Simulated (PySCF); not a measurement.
PySCF input (PW6B95/def2-TZVPD):

```python
from pyscf import gto, scf, dft

mol = gto.M(
    atom='''
    Cl   -0.00000000   -0.00000000   -1.57411817
    H     0.00000000    0.00000000    0.00000000
    Cl    0.00000000    0.00000000    1.57411817
    ''',
    basis='def2-tzvpd',
    charge=-1,
    spin=0,
    verbose=4,
)

mf = dft.RKS(mol, xc='pw6b95').density_fit(auxbasis='def2-universal-jkfit')
mf.grids.level = 3
mf.conv_tol = 1e-9
mf.max_cycle = 100
mf.max_memory = 1500
mf.kernel()
if not mf.converged:
    mf = mf.newton()
    mf.kernel(mf.make_rdm1())
mf.analyze()
```

Output:

```
PySCF version 2.14.0

[INPUT] verbose = 4
[INPUT] num. atoms = 3
[INPUT] num. electrons = 36
[INPUT] charge = -1
[INPUT] spin (= nelec alpha-beta = 2S) = 0
[INPUT] symmetry False subgroup None
[INPUT] Mole.unit = angstrom
[INPUT] Symbol           X                Y                Z      unit          X                Y                Z       unit  Magmom
[INPUT]  1 Cl     0.000000000000   0.000000000000  -1.574118170000 AA    0.000000000000   0.000000000000  -2.974652229002 Bohr   0.0
[INPUT]  2 H      0.000000000000   0.000000000000   0.000000000000 AA    0.000000000000   0.000000000000   0.000000000000 Bohr   0.0
[INPUT]  3 Cl     0.000000000000   0.000000000000   1.574118170000 AA    0.000000000000   0.000000000000   2.974652229002 Bohr   0.0

nuclear repulsion = 60.0070146888782
number of shells = 37
number of NR pGTOs = 155
number of NR cGTOs = 101
basis = def2-tzvpd
ecp = {}

******** <class 'pyscf.df.df_jk.DFRKS'> ********
method = DFRKS
initial guess = minao
damping factor = 0
level_shift factor = 0
DIIS = <class 'pyscf.scf.diis.CDIIS'>
diis_start_cycle = 1
diis_space = 8
diis_damp = 0
SCF conv_tol = 1e-09
SCF conv_tol_grad = None
SCF max_cycles = 100
direct_scf = False
XC library pyscf.dft.libxc version 7.1.2
    S. Lehtola, C. Steigemann, M. J. T. Oliveira, and M. A. L. Marques,  SoftwareX 7, 1–5 (2018)
XC functionals = pw6b95
    Y. Zhao and D. G. Truhlar,  J. Phys. Chem. A 109, 5656 (2005)
radial grids:
    Treutler-Ahlrichs [JCP 102, 346 (1995); DOI:10.1063/1.469408] (M4) radial grids

becke partition: Becke, JCP 88, 2547 (1988); DOI:10.1063/1.454033
pruning grids: <function nwchem_prune>
grids dens level: 3
symmetrized grids: False
atomic radii adjust function: <function treutler_atomic_radii_adjust>
small_rho_cutoff = 0
Set gradient conv threshold to 3.16228e-05
Initial guess from minao.
tot grids = 47568
******** <class 'pyscf.df.df.DF'> ********
auxbasis = def2-universal-jkfit
init E= -921.563628410216
  HOMO = -0.361693701512805  LUMO = -2.96096790215472e-05  gap/eV = 9.84138
cycle= 1 E= -921.797412345356  delta_E= -0.234  |g|= 0.393  |ddm|= 0.867
  HOMO = -0.0373226969580688  LUMO = 0.164700670088195  gap/eV = 5.49734
cycle= 2 E= -921.807713188487  delta_E= -0.0103  |g|= 0.427  |ddm|= 0.826
  HOMO = -0.101819392464114  LUMO = 0.150635604120321  gap/eV = 6.86965
cycle= 3 E= -921.848715399541  delta_E= -0.041  |g|= 0.0257  |ddm|= 0.379
  HOMO = -0.107569666793265  LUMO = 0.145526361109869  gap/eV = 6.88709
cycle= 4 E= -921.848871948899  delta_E= -0.000157  |g|= 0.00417  |ddm|= 0.0324
  HOMO = -0.10778644228514  LUMO = 0.144400812676814  gap/eV = 6.86236
cycle= 5 E= -921.848875383402  delta_E= -3.43e-06  |g|= 0.00216  |ddm|= 0.00656
  HOMO = -0.108231356752114  LUMO = 0.143963852969993  gap/eV = 6.86258
cycle= 6 E= -921.848876692712  delta_E= -1.31e-06  |g|= 0.000137  |ddm|= 0.00322
  HOMO = -0.108252208574955  LUMO = 0.143925347762195  gap/eV = 6.86210
cycle= 7 E= -921.848876699287  delta_E= -6.57e-09  |g|= 1.4e-05  |ddm|= 0.00046
  HOMO = -0.108255938067972  LUMO = 0.143919415540001  gap/eV = 6.86204
cycle= 8 E= -921.848876699367  delta_E= -8.06e-11  |g|= 1.34e-06  |ddm|= 5.96e-05
  HOMO = -0.108255200149478  LUMO = 0.143919260164161  gap/eV = 6.86202
Extra cycle  E= -921.848876699369  delta_E= -1.71e-12  |g|= 1.3e-06  |ddm|= 3.28e-06
converged SCF energy = -921.848876699369
**** SCF Summaries ****
Total Energy =                        -921.848876699368816
Nuclear Repulsion Energy =              60.007014688878172
One-electron Energy =                -1400.419583194789539
Two-electron Energy =                  418.563691806542579
Two-electron Coulomb Energy =          476.375447755320010
DFT Exchange-Correlation Energy =      -57.811755948777460
HOMO-LUMO gap [eV] =                     6.862016583979589
**** MO energy ****
MO #1   energy= -101.688515915883  occ= 2
MO #2   energy= -101.688511814442  occ= 2
MO #3   energy= -9.32898584829963  occ= 2
MO #4   energy= -9.32897497679673  occ= 2
MO #5   energy= -7.05896743635101  occ= 2
MO #6   energy= -7.05896309577796  occ= 2
MO #7   energy= -7.05587244098511  occ= 2
MO #8   energy= -7.05587244098508  occ= 2
MO #9   energy= -7.05586652974706  occ= 2
MO #10  energy= -7.05586652974702  occ= 2
MO #11  energy= -0.621000875855348 occ= 2
MO #12  energy= -0.588394784689708 occ= 2
MO #13  energy= -0.258518080421187 occ= 2
MO #14  energy= -0.128956363369434 occ= 2
MO #15  energy= -0.128956363369405 occ= 2
MO #16  energy= -0.112615624757707 occ= 2
MO #17  energy= -0.112615624757694 occ= 2
MO #18  energy= -0.108255200149478 occ= 2
MO #19  energy= 0.143919260164161  occ= 0
MO #20  energy= 0.17694196780579   occ= 0
MO #21  energy= 0.176941967805792  occ= 0
MO #22  energy= 0.182520989903351  occ= 0
MO #23  energy= 0.200343033865517  occ= 0
MO #24  energy= 0.200850074463879  occ= 0
MO #25  energy= 0.200850074463903  occ= 0
MO #26  energy= 0.290720133333079  occ= 0
MO #27  energy= 0.291842346571061  occ= 0
MO #28  energy= 0.337005117235636  occ= 0
MO #29  energy= 0.337005117235645  occ= 0
MO #30  energy= 0.345617978203055  occ= 0
MO #31  energy= 0.345619105493643  occ= 0
MO #32  energy= 0.395233265304741  occ= 0
MO #33  energy= 0.395235349329216  occ= 0
MO #34  energy= 0.404762326634451  occ= 0
MO #35  energy= 0.459726750877091  occ= 0
MO #36  energy= 0.460704082268594  occ= 0
MO #37  energy= 0.460704082268624  occ= 0
MO #38  energy= 0.475888715063865  occ= 0
MO #39  energy= 0.475888715063968  occ= 0
MO #40  energy= 0.623838748417333  occ= 0
MO #41  energy= 0.642876682367882  occ= 0
MO #42  energy= 0.696861689446395  occ= 0
MO #43  energy= 0.696861689446405  occ= 0
MO #44  energy= 0.726715969316118  occ= 0
MO #45  energy= 0.786070956002767  occ= 0
MO #46  energy= 0.797148941673796  occ= 0
MO #47  energy= 0.797148941673835  occ= 0
MO #48  energy= 0.801362005792359  occ= 0
MO #49  energy= 0.801362646351096  occ= 0
MO #50  energy= 0.819723822263791  occ= 0
MO #51  energy= 0.819725047699473  occ= 0
MO #52  energy= 0.828601553963237  occ= 0
MO #53  energy= 0.828601553963251  occ= 0
MO #54  energy= 0.893409925042646  occ= 0
MO #55  energy= 0.893409925042807  occ= 0
MO #56  energy= 0.945600758535182  occ= 0
MO #57  energy= 0.974534370551755  occ= 0
MO #58  energy= 1.48235389963276   occ= 0
MO #59  energy= 1.48424534902232   occ= 0
MO #60  energy= 1.65877456930759   occ= 0
MO #61  energy= 1.6587745693076    occ= 0
MO #62  energy= 2.04118378987816   occ= 0
MO #63  energy= 2.12141423713672   occ= 0
MO #64  energy= 2.12141458160248   occ= 0
MO #65  energy= 2.13630709561011   occ= 0
MO #66  energy= 2.13630733077672   occ= 0
MO #67  energy= 2.14910975502744   occ= 0
MO #68  energy= 2.14910975502747   occ= 0
MO #69  energy= 2.16444999610274   occ= 0
MO #70  energy= 2.16444999610277   occ= 0
MO #71  energy= 2.19486725358613   occ= 0
MO #72  energy= 2.20853832307257   occ= 0
MO #73  energy= 2.29911390906592   occ= 0
MO #74  energy= 2.29911410053439   occ= 0
MO #75  energy= 2.30133705046101   occ= 0
MO #76  energy= 2.30133719659418   occ= 0
MO #77  energy= 2.30191604701943   occ= 0
MO #78  energy= 2.30191604701944   occ= 0
MO #79  energy= 2.30987319718947   occ= 0
MO #80  energy= 2.30987319718949   occ= 0
MO #81  energy= 2.30993459663223   occ= 0
MO #82  energy= 2.30993459663224   occ= 0
MO #83  energy= 2.52148679148795   occ= 0
MO #84  energy= 2.52148679148798   occ= 0
MO #85  energy= 2.55451799917089   occ= 0
MO #86  energy= 2.64182922012064   occ= 0
MO #87  energy= 2.64182922012069   occ= 0
MO #88  energy= 2.71130084886104   occ= 0
MO #89  energy= 2.71130084886106   occ= 0
MO #90  energy= 2.71506863942018   occ= 0
MO #91  energy= 2.76679234591137   occ= 0
MO #92  energy= 3.11818417273534   occ= 0
MO #93  energy= 3.80106079387748   occ= 0
MO #94  energy= 10.9915901847885   occ= 0
MO #95  energy= 10.9915901847886   occ= 0
MO #96  energy= 11.0911177175893   occ= 0
MO #97  energy= 11.0911177175893   occ= 0
MO #98  energy= 11.2117601823211   occ= 0
MO #99  energy= 11.2765927585082   occ= 0
MO #100 energy= 25.6517117128457   occ= 0
MO #101 energy= 25.9219612210629   occ= 0
 ** Mulliken pop on meta-lowdin orthogonal AOs  **
 ** Mulliken pop  **
pop of  0 Cl 1s           1.99999
pop of  0 Cl 2s           1.99976
pop of  0 Cl 3s           1.93660
pop of  0 Cl 4s           0.00283
pop of  0 Cl 5s           0.00095
pop of  0 Cl 6s           0.00030
pop of  0 Cl 2px          1.99995
pop of  0 Cl 2py          1.99995
pop of  0 Cl 2pz          1.99994
pop of  0 Cl 3px          1.99205
pop of  0 Cl 3py          1.99205
pop of  0 Cl 3pz          1.66502
pop of  0 Cl 4px          0.00482
pop of  0 Cl 4py          0.00482
pop of  0 Cl 4pz          0.00319
pop of  0 Cl 5px          0.00046
pop of  0 Cl 5py          0.00046
pop of  0 Cl 5pz          0.00015
pop of  0 Cl 6px          0.00001
pop of  0 Cl 6py          0.00001
pop of  0 Cl 6pz          0.00013
pop of  0 Cl 7px          0.00002
pop of  0 Cl 7py          0.00002
pop of  0 Cl 7pz          0.00011
pop of  0 Cl 3dxy         0.00000
pop of  0 Cl 3dyz         0.00048
pop of  0 Cl 3dz^2        0.00419
pop of  0 Cl 3dxz         0.00048
pop of  0 Cl 3dx2-y2      0.00000
pop of  0 Cl 4dxy         0.00000
pop of  0 Cl 4dyz         0.00020
pop of  0 Cl 4dz^2        0.00011
pop of  0 Cl 4dxz         0.00020
pop of  0 Cl 4dx2-y2      0.00000
pop of  0 Cl 5dxy         0.00000
pop of  0 Cl 5dyz         0.00027
pop of  0 Cl 5dz^2        0.00032
pop of  0 Cl 5dxz         0.00027
pop of  0 Cl 5dx2-y2      0.00000
pop of  0 Cl 4f-3         0.00000
pop of  0 Cl 4f-2         0.00000
pop of  0 Cl 4f-1         0.00008
pop of  0 Cl 4f+0         0.00032
pop of  0 Cl 4f+1         0.00008
pop of  0 Cl 4f+2         0.00000
pop of  0 Cl 4f+3         0.00000
pop of  1 H 1s            0.76321
pop of  1 H 2s            0.00675
pop of  1 H 3s            0.00028
pop of  1 H 2px           0.00277
pop of  1 H 2py           0.00277
pop of  1 H 2pz           0.00115
pop of  1 H 3px           0.00056
pop of  1 H 3py           0.00056
pop of  1 H 3pz           0.00079
pop of  2 Cl 1s           1.99999
pop of  2 Cl 2s           1.99976
pop of  2 Cl 3s           1.93660
pop of  2 Cl 4s           0.00283
pop of  2 Cl 5s           0.00095
pop of  2 Cl 6s           0.00030
pop of  2 Cl 2px          1.99995
pop of  2 Cl 2py          1.99995
pop of  2 Cl 2pz          1.99994
pop of  2 Cl 3px          1.99205
pop of  2 Cl 3py          1.99205
pop of  2 Cl 3pz          1.66502
pop of  2 Cl 4px          0.00482
pop of  2 Cl 4py          0.00482
pop of  2 Cl 4pz          0.00319
pop of  2 Cl 5px          0.00046
pop of  2 Cl 5py          0.00046
pop of  2 Cl 5pz          0.00015
pop of  2 Cl 6px          0.00001
pop of  2 Cl 6py          0.00001
pop of  2 Cl 6pz          0.00013
pop of  2 Cl 7px          0.00002
pop of  2 Cl 7py          0.00002
pop of  2 Cl 7pz          0.00011
pop of  2 Cl 3dxy         0.00000
pop of  2 Cl 3dyz         0.00048
pop of  2 Cl 3dz^2        0.00419
pop of  2 Cl 3dxz         0.00048
pop of  2 Cl 3dx2-y2      0.00000
pop of  2 Cl 4dxy         0.00000
pop of  2 Cl 4dyz         0.00020
pop of  2 Cl 4dz^2        0.00011
pop of  2 Cl 4dxz         0.00020
pop of  2 Cl 4dx2-y2      0.00000
pop of  2 Cl 5dxy         0.00000
pop of  2 Cl 5dyz         0.00027
pop of  2 Cl 5dz^2        0.00032
pop of  2 Cl 5dxz         0.00027
pop of  2 Cl 5dx2-y2      0.00000
pop of  2 Cl 4f-3         0.00000
pop of  2 Cl 4f-2         0.00000
pop of  2 Cl 4f-1         0.00008
pop of  2 Cl 4f+0         0.00032
pop of  2 Cl 4f+1         0.00008
pop of  2 Cl 4f+2         0.00000
pop of  2 Cl 4f+3         0.00000
 ** Mulliken atomic charges  **
charge of    0Cl =     -0.61058
charge of    1H =      0.22116
charge of    2Cl =     -0.61058

WARN: System has nonzero charge -1; the dipole moment is origin-dependent.
Location of origin: [0. 0. 0.]

Dipole moment(X, Y, Z, Debye):  0.00000,  0.00000,  0.00000
```

It need not be the lowest isomer of its formula.
